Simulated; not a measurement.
Correlation energies from several functionals, in hartree. Species: Ga+ [Ar] 3d10 4s2; Rb [Kr] 5s1; Ca2+ [Ar]; Fe24+ [He]; Hf4+ [Xe] 4f14. Calculated with a radial shooting solver on a logarithmic mesh with Libxc functionals: non-relativistic Kohn-Sham, r2SCAN, spin-polarised, spherical densities, point nucleus; meta-GGA in the generalised Kohn-Sham scheme. Every spin shell is full or empty, so the densities are truly spherical. Functionals are evaluated on that one density, not self-consistently.

functional	Ga+	Rb	Ca2+	Fe24+	Hf4+
PW92	-2.7148	-3.3448	-1.5131	-0.25788	-7.1735
PZ	-2.7110	-3.3428	-1.5103	-0.25885	-7.1778
Wigner	-1.5958	-1.9271	-0.94696	-0.11148	-3.7063
Chachiyo	-2.6740	-3.2971	-1.4872	-0.25640	-7.0945
PBE	-1.4328	-1.8002	-0.74163	-0.048244	-4.1614
PBEsol	-1.6424	-2.0558	-0.85936	-0.062965	-4.6669
LYP	-1.4573	-1.7821	-0.78819	-0.049910	-3.7321
PW91	-1.5570	-1.9521	-0.81293	-0.069992	-4.4760
AM05	-2.5014	-3.0925	-1.3777	-0.22471	-6.7464
OP (B88)	-1.4041	-1.7201	-0.76832	-0.081750	-3.6664
TPSS	-1.4371	-1.8021	-0.74602	-0.049234	-4.1612
SCAN	-1.4500	-1.7966	-0.72370	-0.045288	-4.2035
r2SCAN	-1.4589	-1.8112	-0.73085	-0.045288	-4.2192
Tao-Mo	-1.3680	-1.7205	-0.68735	-0.033576	-4.0651

Time and hardware: 5 timed runs behind this took 0.06 to 0.29 s of wall time each (median 0.19 s), on one thread (processor not recorded).
